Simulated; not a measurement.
Consider the formal exchange of groups at a B–B bond: `BBBr` + `COC=O` → `COBBr` + `BC=O`.

Gas-phase electronic energies from the program, PBE0-D4/def2-TZVP geometries. CCSD(T)/CBS is the MP2 limit (def2-TZVPP, def2-QZVPP) plus CCSD(T) − MP2 in def2-TZVPP, frozen cores. For Br outer-core shells are correlated without core-valence functions, which leaves a few kJ/mol of doubt a bond. Scalar relativity is left out up to krypton. One conformer a species, not always the lowest.

```
         level  ΔE (eV)
  MP2/def2-SVP    -1.07
MP2/def2-TZVPP    -1.01
```

What does CCSD(T)/CBS give? (An estimate is asked.)

Computed: -0.98 eV. The listed levels differ from it by -0.09, -0.03 eV.

Largest T1 diagnostic among the species: 0.021, so the coupled-cluster value is less sure than usual.

In def2-TZVPP, CCSD(T) changes the Hartree–Fock value by −0.18 eV (the triples alone add −0.03 eV) and MP2 changes it by −0.22 eV. At CCSD(T), def2-SVP lies −0.05 eV from the extrapolated value and def2-TZVPP +0.01 eV.

CCSD(T)/CBS has its own doubt, a few kJ/mol and more with outer-core shells, so smaller differences from it don't rank the levels.

Wall-clock times of runs on species here (6 to 8 atoms): PBE0-D4/def2-TZVPP single point (4 runs), 1.1 to 1.9 s each; PBE0-D4/def2-TZVP vibrational analysis (4 runs), 29 to 68 s each. They ran on 2 threads of Arm Neoverse V1 (where recorded). Some hosts were shared, so the times are rough. The program was a development build.
